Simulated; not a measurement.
A set of 12 reactions (ligand exchange), with CCSD(T)/CBS values in kJ/mol:

```
                                                                                             reaction      ΔE
                             `[SiH3][O][In]([Cl])[Cl]` + `C#CN` → `C#CN[SiH3]` + `[OH][In]([Cl])[Cl]`    49.7
                                     `O[SiH2][SiH3]` + `[NH2][GeH3]` → `[SiH3][SiH2][NH][GeH3]` + H₂O    21.5
            `[AlH2][NH][SiH2]O[SiH3]` + `O[SiH2][AlH2]` → `[AlH2][SiH2]O[SiH3]` + `O[SiH2][NH][AlH2]`     2.3
                                                          `B/C(O)=C/C` + `CNBN` → `BNBNC` + `C/C=C/O`   -82.4
                              `CO[Si](O)([SiH3])Cl` + `[OH][MgH]` → `[MgH][O][SiH3]` + `CO[SiH](O)Cl`  -127.6
                                                `N[SiH](F)S` + `N[SiH2]N` → `N[SiH2]N[SiH](N)F` + H₂S   -18.1
                                                `B[SiH2][SiH2]Cl` + CH₃NH₂ → `BNC` + `[SiH3][SiH2]Cl`  -179.9
                                          `O[Si@H](F)C[Si@H](O)F` + H₂S → `O[SiH](F)S` + `C[SiH](O)F`   -36.0
                                                      `B[CH](Cl)[GeH3]` + HBr → `[GeH3][Br]` + `BCCl`   -74.7
                                      `CC1[SiH2]N1[SiH3]` + `CC(N)N` → `CC(N)N[SiH3]` + `CC1N[SiH2]1`    23.4
                                                           `C[BH][AlH][F]` + HI → `CBI` + `[F][AlH2]`  -116.0
`C[O][SnH]([Cl])[O][SiH3]` + `[OH][Al]([Cl])[Cl]` → `[SiH3][O][Al]([Cl])[Cl]` + `C[O][SnH]([OH])[Cl]`    -0.1
```

Gas-phase electronic energies from the program, PBE0-D4/def2-TZVP geometries. CCSD(T)/CBS adds triple-zeta CCSD(T) − MP2 to the extrapolated MP2 energy (def2 sets, frozen cores). This one scheme is used for every species. Double bonds are as drawn, so ΔE can hold a change between cis and trans. DFT in def2-TZVPP. B3LYP here is the variant with VWN-RPA as its local correlation; programs differ in this. def2 core potentials past Kr. For Br, Ge, I, In, Mg, Sn outer-core shells are correlated without core-valence functions, which leaves a few kJ/mol of doubt a bond. Scalar relativity is left out up to krypton. One conformer a species, not always the lowest. Close contacts that the SMILES don't draw, and that count in the energies: Cl···B 2.28 Å in `B[SiH2][SiH2]Cl`.

(1) Give the mean, mean absolute and largest difference (level minus CCSD(T)/CBS, kJ/mol) for: PBE-D4, r2SCAN-D4, B3LYP-D4, ωB97X-V, ωB97M-V, PBE, B3LYP, MP2/def2-TZVPP, CCSD/def2-TZVPP, HF/def2-QZVPP, MP2/def2-QZVPP, SCS-MP2/def2-QZVPP, HF/CBS(def2), MP2/CBS(def2). (An estimate is asked.)

The largest T1 diagnostic in the set is 0.014, for `[OH][In]([Cl])[Cl]` (customary mark 0.02).

CCSD(T)/CBS is a level of theory with its own doubt, and the functionals carry their triple-zeta basis error, so these figures describe this set and don't rank the functionals.

Answers

(1) Computed: 
| level | mean | mean absolute | largest |
| --- | --- | --- | --- |
| PBE-D4 | 4.4 | 7.9 | 28.6 |
| r2SCAN-D4 | 1.1 | 4.0 | 8.3 |
| B3LYP-D4 | -0.3 | 3.6 | -7.8 |
| ωB97X-V | 0.5 | 3.2 | -10.3 |
| ωB97M-V | 0.0 | 2.1 | -6.7 |
| PBE | 3.5 | 9.4 | 23.5 |
| B3LYP | -1.8 | 7.5 | -16.1 |
| MP2/def2-TZVPP | -2.0 | 2.5 | -11.8 |
| CCSD/def2-TZVPP | -1.3 | 3.5 | -7.1 |
| HF/def2-QZVPP | -8.2 | 14.5 | -42.1 |
| MP2/def2-QZVPP | -1.9 | 2.6 | -13.3 |
| SCS-MP2/def2-QZVPP | -2.8 | 3.9 | -13.2 |
| HF/CBS(def2) | -8.2 | 14.5 | -42.1 |
| MP2/CBS(def2) | -1.6 | 2.9 | -14.4 |

Wall-clock times of runs on species here (2 to 15 atoms): PBE-D4/def2-TZVPP single point (47 runs), 0.2 to 6.5 s each on 2 to 4 threads, plus one NVIDIA H100 GPU for 4 of the runs; B3LYP-D4/def2-TZVPP single point (47 runs), 0.25 to 11 s each on 2 to 4 threads, plus one NVIDIA H100 GPU for 4 of the runs; B97M-V/def2-TZVPP single point (36 runs), 0.55 to 18 s each on 2 to 4 threads; wB97M-V/def2-TZVPP single point (47 runs), 0.55 to 21 s each on 2 to 4 threads, plus one NVIDIA H100 GPU for 4 of the runs; PBE0-D4/def2-TZVP relaxation (47 runs), 0.6 s to 3 min each on 2 to 4 threads, plus one NVIDIA H100 GPU for 7 of the runs; PBE0-D4/def2-TZVP vibrational analysis (36 runs), 0.8 s to 3.5 min each on 2 to 4 threads, plus one NVIDIA H100 GPU for one of the runs. They ran on various AMD EPYC, Arm Neoverse and Intel Xeon processors (where recorded). Some hosts and some GPUs were shared with other jobs. The program was a development build.
